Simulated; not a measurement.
The numbers below are computed, except where a source is named.
Cd4+, configuration [Kr] 4d7 5s1 (not the ground configuration). Code: a radial shooting solver on a logarithmic mesh with Libxc functionals. Model: scalar-relativistic Kohn-Sham, PBEsol, spin-polarised, spherical densities, finite nucleus; open shells are filled with parallel spins first (spin-orbit coupling, left out, can overturn this in heavy ions); Fermi nuclear charge, rms radius 4.6087 fm.

X-ray form factor f0, the Fourier transform of the density (f0(0) = 44):

| sin(theta)/lambda (1/angstrom) | f0 (electrons) |
|---|---|
| 0.05 | 43.538 |
| 0.1 | 42.231 |
| 0.15 | 40.284 |
| 0.2 | 37.953 |
| 0.25 | 35.471 |
| 0.3 | 33.013 |
| 0.4 | 28.558 |
| 0.5 | 24.960 |
| 0.6 | 22.195 |
| 0.8 | 18.388 |
| 1 | 15.629 |
| 1.25 | 12.626 |
| 1.5 | 10.078 |
| 2 | 6.861 |

The calculation behind this took 0.2 s on one thread (processor not recorded).
